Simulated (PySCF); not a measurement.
germanium monoxide (GeO), singlet, geometry from GFN2-xTB; WB97X/cc-pVTZ in PySCF.

Starting point, a job that works:

Here is a job for PySCF.
```python
from pyscf import gto, scf, dft

mol = gto.Mole()
mol.atom = '''
    Ge   -0.000000   -0.000000   -0.315157
    O     0.000000    0.000000    1.260628
'''
mol.basis = 'cc-pvtz'
mol.charge = 0
mol.spin = 0
mol.verbose = 3
mol.build()

mf = dft.RKS(mol)
mf.xc = 'wb97x'
mf.kernel()
```

It converges to -2152.31661 Eh.

Edit:
```diff
 mf = dft.RKS(mol)
-mf.xc = 'wb97x'
+mf0 = mf
+mf = mf0.density_fit(auxbasis='def2-universal-jkfit')
+mf0.xc = 'wb97x'
 mf.kernel()
```

### Question
Predict the outcome of the edited job.

### Answer
xc was set on the first object after density_fit() had made a second one. The run ends without an error, but with the wrong result: -2148.62863 Eh against -2152.31661 Eh for the correct input (3.69 Eh). Signs: functional in use LDA,VWN in place of wb97x.

Edit:
```diff
 mf.xc = 'wb97x'
+mf.disp = 'd3-bj'
 mf.kernel()
```

### Question
What does the program do after this edit?

### Answer
The dispersion key is misspelt. The run stops with an error: `ValueError: Unknown dispersion version d3-bj.`.

Edit:
```diff
 mol.atom = '''
-    Ge   -0.000000   -0.000000   -0.315157
-    O     0.000000    0.000000    1.260628
+Ge   -0.00000000   -0.00000000   -0.31515709
+O     0.00000000    0.00000000
 '''
```

### Question
Predict the outcome of the edited job.

### Answer
The z coordinate of atom 2 was lost. The run stops with an error: `ValueError: Coordinates error in O     0.00000000    0.00000000`.

Edit:
```diff
 mf.xc = 'wb97x'
+mf.grids.level = 0
 mf.kernel()
```

### Question
Predict the outcome of the edited job.

### Answer
grids.level = 0 is too coarse. The run ends without an error, but with the wrong result: -2152.31337 Eh against -2152.31661 Eh for the correct input (2.03 kcal/mol). Signs: electrons on the grid 40.002 in place of 40.000.
